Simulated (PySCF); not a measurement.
Species: C3H9GaSi.
SMILES with atom numbers: `[CH2:1]1[CH2:2][GaH:3][CH2:4][SiH2:5]1` (hydrogens: H6, H7 on C1; H8, H9 on C2; H10 on Ga3; H11, H12 on C4; H13, H14 on Si5)

Computed geometry: PBE0-D3(BJ)/def2-SVP, gas phase.

(1) List the bond lengths, angles and torsions at this level.

## Answers

(1) 
```csv
bond,length (pm),order
C1–C2,153.9,single
C2–Ga3,199.0,single
Ga3–C4,199.0,single
C4–Si5,188.1,single
C1–Si5,190.4,single
"C1–H6, C1–H7",110.5,single
"C2–H8, C2–H9",110.5,single
Ga3–H10,157.0,single
"C4–H11, C4–H12",110.3,single
"Si5–H13, Si5–H14",150.0,single
```

Bonds in one row agree within 1 pm and their mean is given. Orders are formal, as drawn. A selection of angles:
```csv
angle,degrees
C2–C1–Si5,109.6
C2–C1–H6,112.7
C2–C1–H7,110.2
Si5–C1–H6,111.7
Si5–C1–H7,106.6
H6–C1–H7,105.8
C1–C2–Ga3,107.3
C1–C2–H8,110.3
C1–C2–H9,113.2
Ga3–C2–H8,105.6
Ga3–C2–H9,114.7
H8–C2–H9,105.5
C2–Ga3–C4,103.0
C2–Ga3–H10,129.8
C4–Ga3–H10,127.2
Ga3–C4–Si5,101.0
Ga3–C4–H11,114.7
Ga3–C4–H12,107.9
Si5–C4–H11,115.7
Si5–C4–H12,110.2
H11–C4–H12,107.1
C4–Si5–H13,109.5
C4–Si5–H14,115.2
C1–Si5–C4,103.2
C1–Si5–H13,109.3
C1–Si5–H14,111.6
H13–Si5–H14,107.9
```

Dihedral angles: Si5–C1–C2–Ga3 35° (synclinal); C1–C2–Ga3–C4 -15° (synperiplanar); C2–Ga3–C4–Si5 -11° (synperiplanar); Ga3–C4–Si5–C1 29° (synperiplanar); C2–C1–Si5–C4 -43° (synclinal). The mirror-image conformer, all signs reversed, is as good.

The 5-membered ring C1–C2–Ga3–C4–Si5 has internal angles of 101.0° to 109.6° (sum 524°, against 540° for a flat polygon); it is puckered, 0.20 Å rms from its mean plane, widest ring torsion 43°. Ga3 (gallium bonded to 2 C and H) is planar (angles 129.8°, 127.2° and 103.0°, sum 360.0°, 0.01 Å off the plane of its three neighbours). The 2 C–Si bonds span 1.881 Å (C4–Si5, drawn single) to 1.904 Å (C1–Si5, drawn single), a spread of 0.023 Å. Si5 (SiH2 silicon) is distorted tetrahedral (angles from 103.2° to 115.2°).

Point group: C1 (no symmetry element, even within 0.4 Å). No frequency check. One conformer, not necessarily the lowest.

Run time: the TDDFT HF/def2-SVPD run behind this (14 atoms in its input) took 35 s (wall time) on one thread of Arm Neoverse V2, with a peak memory of 0.75 GiB. The host was shared, so the time is rough.
